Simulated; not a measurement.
Bk II, configuration [Hg] 5f9 6p5.75 7s1 7p0.25 (fractional occupations, a model configuration). Calculated with a radial shooting solver on a logarithmic mesh with Libxc functionals: Dirac Kohn-Sham, OLYP, spin-unpolarised, spherical densities, finite nucleus; open shells are shared between the two j in proportion to 2j + 1; Fermi nuclear charge, rms radius 5.82 fm (estimated from 0.836 A^(1/3) + 0.57 fm).

Unscreened Slater integrals over Kohn-Sham orbitals (cm^-1). Large and small components are both included.

integral          value
F0(7p3/2,7p3/2)   36797
F2(7p3/2,7p3/2)   20034
F0(7p3/2,7p1/2)   39444
G2(7p3/2,7p1/2)   20073
F0(7p3/2,7s1/2)   42569
G1(7p3/2,7s1/2)   20625
F0(7p3/2,5f7/2)   47707
F2(7p3/2,5f7/2)  6784.9
G2(7p3/2,5f7/2)  1746.2
G4(7p3/2,5f7/2)  1539.0
F0(7p1/2,7p1/2)   43090
F0(7p1/2,7s1/2)   47706
G1(7p1/2,7s1/2)   30165
F0(7p1/2,5f7/2)   55505
G4(7p1/2,5f7/2)  2202.9
F0(7s1/2,7s1/2)   54850
F0(7s1/2,5f7/2)   69355
G3(7s1/2,5f7/2)  4338.9
F0(5f7/2,5f7/2)  162590
F2(5f7/2,5f7/2)   79136
F4(5f7/2,5f7/2)   51172
F6(5f7/2,5f7/2)   37397

Run time: the run behind this took 0.26 s of wall time on one thread (processor not recorded).
